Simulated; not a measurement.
Cost and result up the ladder for SiHMe2I (C2H7ISi) (11 atoms). Charge 0, multiplicity 1. Geometry: PBE-D4/def2-SVP.

Cartesian coordinates in Å:
```
Si 0.463 -0.350 0.335
H 0.954 -0.420 1.755
C 0.774 1.358 -0.393
H 1.849 1.623 -0.344
H 0.200 2.120 0.176
H 0.454 1.397 -1.453
C -1.347 -0.856 0.230
H -1.501 -1.871 0.645
H -1.694 -0.853 -0.823
H -1.972 -0.143 0.808
I 1.819 -2.006 -0.937
```

The program on 4 threads of Arm Neoverse V1 on a shared host. Times are rough, and most runs start from the orbitals of an earlier one. PBE0-D4/def2-TZVP serves as the yardstick here, not as an exact answer. Differences are given only for rows in sets of like size (and for xTB, whose basis is part of the method), since another set adds its own error. Binding counts from free atoms at the same level (Si triplet, H doublet, C triplet, I doublet; other spins of the atoms weren't run), without zero-point energy or a counterpoise term.

In the def2 sets I takes a core potential; there is no spin–orbit coupling. LC-ωPBE has ω = 0.4 bohr⁻¹. B3LYP takes the VWN-RPA correlation. HSE06 is defined as in plane-wave codes, on full-range PBE exchange. Correlated methods freeze 11 core orbitals; core or outer-core shells of I are correlated, in sets that lack core-valence functions.

Correlated methods converge slowly with the basis.

```
                          level  functions  binding energy per atom (eV)  difference from PBE0-D4/def2-TZVP (eV)
               PBE-D4/def2-TZVP        191                          3.66                                    0.02
               B97M-V/def2-TZVP        191                          3.63                                   -0.01
          LDA (SPW92)/def2-TZVP        191                          4.05                                    0.42
PBE0-D4/def2-TZVP (with forces)        191                          3.63                                    0.00
             HSE06-D4/def2-TZVP        191                          3.63                                    0.00
              CCSD(T)/def2-TZVP        191                          3.50                                   -0.13
            r2SCAN-D4/def2-TZVP        191                          3.64                                    0.00
             B3LYP-D4/def2-TZVP        191                          3.62                                   -0.01
              LC-ωPBE/def2-TZVP        191                          3.60                                   -0.03
               PBE0-D4/def2-SVP        107                          3.64                                       –
                PBE-D4/def2-SVP        107                          3.66                                       –
```

Q: Estimate how long each takes.

A: PBE-D4/def2-SVP 1.1 s; LDA (SPW92)/def2-TZVP 1.1 s; PBE0-D4/def2-SVP 1.4 s; PBE-D4/def2-TZVP 1.8 s; LC-ωPBE/def2-TZVP 2.3 s; B3LYP-D4/def2-TZVP 2.6 s; HSE06-D4/def2-TZVP 2.8 s; r2SCAN-D4/def2-TZVP 3.7 s; PBE0-D4/def2-TZVP (with forces) 3.9 s; B97M-V/def2-TZVP 9 s; CCSD(T)/def2-TZVP 78 s. On shared hardware such times vary by a factor of up to 3.
